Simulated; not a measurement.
The aluminium ion Al4+, 9 electrons, occupied as 1s1 2s2 2p5 3s1 (not the ground configuration).

Calculated with a radial shooting solver on a logarithmic mesh with Libxc functionals: non-relativistic Kohn-Sham, SOGGA, spin-polarised, spherical densities, point nucleus; open shells are filled with parallel spins first.

Energy parts (eV):
part                      energy
total                  -4820.244
kinetic                 4812.774
electron-nucleus      -11153.113
Hartree                 1880.165
exchange-correlation    -360.071

Orbitals (lengths in bohr, moments of r in powers of bohr; r(90%) holds 90 % of the orbital's charge):
orbital	occ.	eigenvalue (eV)	r(90%)
1s up	1	-1740.020	0.209
1s down	0	-1672.116	0.213
2s up	1	-205.8385	0.884
2s down	1	-199.0801	0.898
2p up	3	-172.5000	0.843
2p down	2	-165.9130	0.860
3s up	1	-56.2784	2.46
3p up	0	-47.7621	2.62
4s up	0	-24.7618	4.90

The highest occupied level is 3s up at -56.278 eV. The configuration is held as typed, so some empty levels lie below it. Virial ratio -V/T = 2.00155.

The calculation behind this took 0.08 s of wall time on one thread of Arm Neoverse V2. The host was shared, so the time is rough.
